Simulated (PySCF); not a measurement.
## C2H6Cl3GaS: core ionisation energies

Ga(SMe2)Cl3, C₂H₆Cl₃GaS.
Z-matrix (Å and degrees, PBE0-D3(BJ)/def2-SVP geometry), rows numbered from 1:
```
Ga
S   1  2.4224
C   2  1.8050  1   99.31
C   2  1.8052  1   98.69  3  -104.08
H   3  1.0989  2  109.76  1   -46.99
H   3  1.0977  2  109.40  1  -170.09
H   3  1.0985  2  106.06  1    71.30
H   4  1.0990  2  109.77  1    47.58
H   4  1.0976  2  109.48  1   170.55
H   4  1.0985  2  106.05  1   -70.69
Cl  1  2.1554  2  101.55  3   -67.37
Cl  1  2.1560  2  100.40  3   168.17
Cl  1  2.1754  2   99.88  3    50.71
```

Method used: PySCF 2.14.0, delta-SCF UKS SCAN, pcX-2 on the ionised atom, pcseg-1 elsewhere, spin-free X2C. These are vertical core ionisation energies against the vacuum level, from separate self-consistent calculations with and without the core hole.

Problem. Give the core binding energies atom by atom.

Solution. 
```csv
atom(s),environment,level,binding energy (eV),2p1/2 (eV),count
Cl11/Cl12/Cl13,chlorine bonded to Ga,Cl 1s,2827.85,–,3
S2,sulfur bonded to 2 C and Ga,S 1s,2478.92,–,1
C3/C4,carbon bonded to S and 3 H,C 1s,292.31,–,2
Cl11/Cl12/Cl13,chlorine bonded to Ga,Cl 2p3/2,205.26,206.92,3
```

Problem. Which effective nuclear charge Zeff reproduces each element's mean 1s value in the hydrogen-like formula E = 13.606 eV × Zeff²?

Solution. C (Z = 6): mean 292.3 eV, Zeff = 4.64, Z − Zeff = 1.36; S (Z = 16): mean 2478.9 eV, Zeff = 13.50, Z − Zeff = 2.50; Cl (Z = 17): mean 2827.9 eV, Zeff = 14.42, Z − Zeff = 2.58. Means run over the listed sites, weighted by atom count.

Topologically equivalent atoms share the value of their first member; where this conformer doesn't relate them by symmetry, their own values could differ. Not every level is listed. Spin–orbit and ligand-field terms were added within each 2p shell after the spin-free SCF. 2p1/2 minus 2p3/2 (ligand field included): Cl 1.65 eV. No level of gallium is listed. Isolated species at its PBE0-D3(BJ)/def2-SVP geometry, gas phase.

On one thread, Intel Xeon at 2.50 GHz (x86_64), shared host, this took 2.8 min wall, 2.2 min CPU and 0.74 GiB of memory at its peak.
